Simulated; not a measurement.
Reactions of `C[B]([SiH3])[SnH3]`.

Program: an electronic-structure code. Geometries: PBE0-D4/def2-TZVP. ΔE: electronic, gas phase. CCSD(T)/CBS is the MP2 limit (def2-TZVPP, def2-QZVPP) plus CCSD(T) − MP2 in def2-TZVPP, frozen cores. This one scheme is used for every species. Double bonds are as drawn, so ΔE can hold a change between cis and trans. Functionals use def2-TZVPP. Elements past krypton have def2 core potentials. For Br, In, Sn outer-core shells are correlated without core-valence functions, which leaves a few kJ/mol of doubt a bond. Scalar relativity is left out up to krypton. One conformer a species, not always the lowest.

| reaction | CCSD(T)/CBS(def2) (eV) |
| --- | --- |
| `C[B]([SiH3])[SnH3]` + `C=N` → `C=NB(C)[SiH3]` + `[SnH4]` | -1.20 |
| `C[B]([SiH3])[SnH3]` + H₂O → `CB(O)[SiH3]` + `[SnH4]` | -1.38 |
| `C[B]([SiH3])[SnH3]` → `[BH2][SnH]([CH3])[SiH3]` | ? |
| `C[B]([SiH3])[SnH3]` + CH₄ → `C[B](C)[SnH3]` + SiH₄ | ? |
| `C[B]([SiH3])[SnH3]` + H–F → `C[B](F)[SnH3]` + SiH₄ | -1.58 |
| `C[B]([SiH3])[SnH3]` + HCl → `CB([SiH3])Cl` + `[SnH4]` | ? |
| `C[B]([SiH3])[SnH3]` + `C[O][InH][Br]` → `[SiH3][O][InH][Br]` + `C[B](C)[SnH3]` | -2.35 |
| `C[B]([SiH3])[SnH3]` → `[SiH3]B[CH2][SnH3]` | -0.23 |
| `C[B]([SiH3])[SnH3]` + `C/C=C(\N)F` → `C[B](C)[SnH3]` + `N/C(F)=C/[SiH3]` | -0.76 |
| `C[B]([SiH3])[SnH3]` + `C=CSC` → `C=CS[SiH3]` + `C[B](C)[SnH3]` | -1.26 |

(1) Fill in the missing values. (An estimate is asked.)

Largest T1 diagnostic: 0.015, for `C=NB(C)[SiH3]`.

Answers

(1) Computed: `C[B]([SiH3])[SnH3]` → `[BH2][SnH]([CH3])[SiH3]`: -0.19 eV; `C[B]([SiH3])[SnH3]` + CH₄ → `C[B](C)[SnH3]` + SiH₄: -0.16 eV; `C[B]([SiH3])[SnH3]` + HCl → `CB([SiH3])Cl` + `[SnH4]`: -1.00 eV.

Wall-clock times of runs on species here (2 to 13 atoms): PBE0-D4/def2-TZVPP single point (21 runs), 0.15 to 6.5 s each; PBE0-D4/def2-TZVP relaxation (21 runs), 0.65 s to 4.2 min each; MP2/def2-QZVPP single point (14 runs), 11 to 53 s each; CCSD(T)/def2-TZVPP single point (21 runs), 0.25 s to 5.5 min each. They ran on 2 to 4 threads of various AMD EPYC, Arm Neoverse and Intel Xeon processors (where recorded). Some hosts were shared with other jobs. The program was a development build.
